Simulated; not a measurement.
The radium ion Ra+, 87 electrons, occupied as [Rn] 7s1. All-electron calculation, Dirac Kohn-Sham, PBE, spin-unpolarised, spherical densities, finite nucleus; Fermi nuclear charge, rms radius 5.7211 fm. Program: a radial shooting solver on a logarithmic mesh with Libxc functionals.

Unscreened Slater integrals over Kohn-Sham orbitals (hartree). Large and small components are both included.

integral            value
F0(7s1/2,7s1/2)   0.20890
F0(7s1/2,6p3/2)   0.25347
G1(7s1/2,6p3/2)  0.030963
F0(7s1/2,6p1/2)   0.25746
G1(7s1/2,6p1/2)  0.019541
F0(7s1/2,6s1/2)   0.26112
G0(7s1/2,6s1/2)  0.011227
F0(6p3/2,6p3/2)   0.41733
F2(6p3/2,6p3/2)   0.22761
F0(6p3/2,6p1/2)   0.44119
G2(6p3/2,6p1/2)   0.23008
F0(6p3/2,6s1/2)   0.46292
G1(6p3/2,6s1/2)   0.27475
F0(6p1/2,6p1/2)   0.47150
F0(6p1/2,6s1/2)   0.50005
G1(6p1/2,6s1/2)   0.34015
F0(6s1/2,6s1/2)   0.53615

Run time: the calculation behind this took 0.23 s on one thread (processor not recorded).
